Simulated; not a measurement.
CH₃BrClInO (`C[O][In]([Cl])[Br]`) at its PBE0-D4/def2-TZVP geometry, where that method's forces vanish. Total charge 0; spin multiplicity 1. In: def2 effective core potential.

```xyz
8

C    -0.3715   -0.9136   -0.9816
O    -0.9077    0.0856   -0.1428
In    0.1997    1.1051    1.1091
Cl   -0.7698    2.7720    2.3515
Br    2.5678    0.5341    1.3232
H    -1.0302   -1.7874   -0.9528
H    -0.3226   -0.5541   -2.0155
H     0.6342   -1.2417   -0.6912
```

(1) What forces (eV/Å) does PBE-D4/def2-TZVPP give on these atoms? (Best estimate.)

Results:

(1) The program gave:
```
C1   0.159 -0.167 -0.138
O2  -0.571  0.079 -0.052
In3  0.162  0.139  0.163
Cl4 -0.151  0.243  0.180
Br5  0.325 -0.084  0.025
H6  -0.145 -0.192  0.012
H7   0.016  0.068 -0.230
H8   0.205 -0.086  0.039
```

Wall-clock time of a run on this molecule: PBE0-D4/def2-TZVP vibrational analysis, 2.2 min. It ran on one NVIDIA H100 GPU, with 2 threads of AMD EPYC 7R13. Shared host and GPU; development build.
